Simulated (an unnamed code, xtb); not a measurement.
# Two structures of C3H7FOZn

Structure I: `CC(C)[O][Zn][F]`, a singlet. Structure II: a singlet given by its coordinates. Both are isolated molecules in the gas phase, relaxed with PBE0-D4/def2-SVP; the shapes shown needn't be the lowest conformers.

I (Å):

```tsv
atom	x (Å)	y (Å)	z (Å)
C	0.5259	1.7453	1.9352
C	0.6938	0.3479	1.3580
C	1.0809	0.3813	-0.1126
F	4.9899	0.4362	2.4636
O	1.6068	-0.4043	2.1065
Zn	3.3042	0.0878	2.2390
H	0.2699	1.6878	3.0034
H	1.4714	2.3131	1.8394
H	-0.2573	2.3211	1.4179
H	-0.2796	-0.1754	1.4429
H	2.0359	0.9260	-0.2428
H	0.3258	0.8884	-0.7334
H	1.2174	-0.6415	-0.4936
```

II (Å):

```yaml
atoms:
  - { symbol: C, position_ang: [-1.1308, -0.4813, 0.6832] }
  - { symbol: C, position_ang: [0.1765, -0.3044, -0.0157] }
  - { symbol: C, position_ang: [1.0293, -1.5078, -0.2658] }
  - { symbol: F, position_ang: [-2.1249, 1.8610, -0.7424] }
  - { symbol: O, position_ang: [0.5681, 0.8000, -0.3739] }
  - { symbol: Zn, position_ang: [-0.5163, 2.6522, -0.5587] }
  - { symbol: H, position_ang: [-0.9931, -0.1793, 1.7360] }
  - { symbol: H, position_ang: [-1.4801, -1.5217, 0.6701] }
  - { symbol: H, position_ang: [-1.8555, 0.2180, 0.2265] }
  - { symbol: H, position_ang: [0.3944, 3.8883, -0.4739] }
  - { symbol: H, position_ang: [0.5031, -2.1785, -0.9651] }
  - { symbol: H, position_ang: [1.1683, -2.0761, 0.6672] }
  - { symbol: H, position_ang: [1.9981, -1.2167, -0.6890] }
```

Close contacts (Å): C1–C2 1.49, C2–C3 1.50, C2–O5 1.23, F4–Zn6 1.80, O5–Zn6 2.15, C1–H7 1.10, C1–H8 1.10, C1–H9 1.11, C3–H11 1.10, C3–H12 1.10, C3–H13 1.10, Zn6–H10 1.54.

Question: Estimate which is lower in electronic energy at CCSD(T)/def2-SVP + ΔMP2/def2-TZVPP, and by roughly how much.

Answer: The CCSD(T)/def2-SVP + ΔMP2/def2-TZVPP calculation puts structure I lower, by 0.346 eV.

How the difference moves with the method:

```csv
level,geometry,E(II) − E(I) (eV),departure from the last row (eV),"job, with rough time for the two"
PBE0-D4/def2-SVP,PBE0-D4/def2-SVP,+0.110,−0.236,"optimisation, 4.5 min"
HF/def2-SVP,PBE0-D4/def2-SVP,−0.103,−0.448,part of the CCSD(T) run
MP2/def2-SVP,PBE0-D4/def2-SVP,+0.165,−0.180,part of the CCSD(T) run
CCSD(T)/def2-SVP,PBE0-D4/def2-SVP,+0.074,−0.272,single point
CCSD(T)/def2-SVP + ΔMP2/def2-TZVPP,PBE0-D4/def2-SVP,+0.346,,"single point, 3.2 min"
```

HF/def2-SVP puts the two in the other order. The largest departure from CCSD(T)/def2-SVP + ΔMP2/def2-TZVPP is that of HF/def2-SVP, 0.448 eV. Levels run at GFN2-xTB geometries aren't shown. The last row adds to CCSD(T) the change of the MP2 difference between the two basis sets, here +0.272 eV, a large step that makes the value less sure.

With thermal terms from frequencies at re-optimised GFN2-xTB minima (ideal gas, soft modes damped towards free rotors, one conformer each, 298.15 K, 1 atm): on the last row, ΔE + ΔZPE = +0.183, ΔH = +0.216, ΔG = +0.152 eV.

The correlated steps freeze 10 core orbitals; the last core shell of Zn is correlated, in a basis made for valence electrons. Codes used: unnamed code, xtb 6.7.1; the last row on 2 threads of Arm Neoverse V1 on a shared host.

Wall times with 13 atoms in the input: unnamed code (10 runs), 2.5 s to 2.8 min each. They ran on 2 threads of Arm Neoverse V1. Each time covers all that its run computed. The machines were shared, so the times are rough. The unnamed code was a development build.
